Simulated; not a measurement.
Program: an electronic-structure code. Geometries: PBE0-D4/def2-TZVP. ΔE: electronic, gas phase. CCSD(T)/CBS is the MP2 limit (def2-TZVPP, def2-QZVPP) plus CCSD(T) − MP2 in def2-TZVPP, frozen cores. This one scheme is used for every species. DFT in def2-TZVPP. For Mg outer-core shells are correlated without core-valence functions, which leaves a few kJ/mol of doubt a bond. One conformer a species, not always the lowest.

Reaction (ligand exchange at a Mg–C bond): `C[CH](C)[Mg][OH]` + HCl → `[OH][Mg][Cl]` + propane

Is it downhill or uphill in electronic energy at CCSD(T)/CBS, and by how much? (Best estimate.)

The program gave: Downhill: ΔE = -2.49 eV.

What do these levels give: LDA (SPW92), revPBE-D4, BLYP-D4, BHLYP-D4, ωB97X-V, B2PLYP, BLYP, r2SCAN0, BHLYP, CCSD/def2-SVP, CCSD(T)/def2-TZVPP, HF/def2-QZVPP? (An estimate is asked.)

The program gave: LDA (SPW92) -2.31, revPBE-D4 -2.38, BLYP-D4 -2.41, BHLYP-D4 -2.67, ωB97X-V -2.58, B2PLYP -2.55, BLYP -2.46, r2SCAN0 -2.66, BHLYP -2.70, CCSD/def2-SVP -2.66, CCSD(T)/def2-TZVPP -2.46, HF/def2-QZVPP -2.94 eV.

Largest T1 diagnostic among the species: 0.010.

In def2-TZVPP, CCSD(T) changes the Hartree–Fock value by +0.46 eV (the triples alone add +0.06 eV) and MP2 changes it by +0.43 eV. From PBE to PBE0 (25 % exact exchange), in def2-TZVPP and without D4, ΔE moves by −0.13 eV. Leaving LDA and LC-ωPBE aside and taking each functional with its dispersion term where it has one, the values, not all of them listed here, spread over 0.30 eV, from BHLYP-D4 to PBE-D4. LDA lies +0.08 eV from PBE without D4.

Wall times of runs on species here (2 to 13 atoms): LC-wPBE/def2-TZVPP single point, 0.75 s on 4 threads; PBE0-D4/def2-TZVPP single point (4 runs), 0.2 to 2.5 s each on 2 to 4 threads; CCSD(T)/def2-QZVPP single point (2 runs), 0.95 to 20 s each on 2 to 4 threads; PBE0-D4/def2-TZVP vibrational analysis (4 runs), 1.5 s to 2.5 min each on 2 to 4 threads. The processor was Arm Neoverse V1 (where recorded). Some hosts were shared, so the times are rough. The program was a development build.
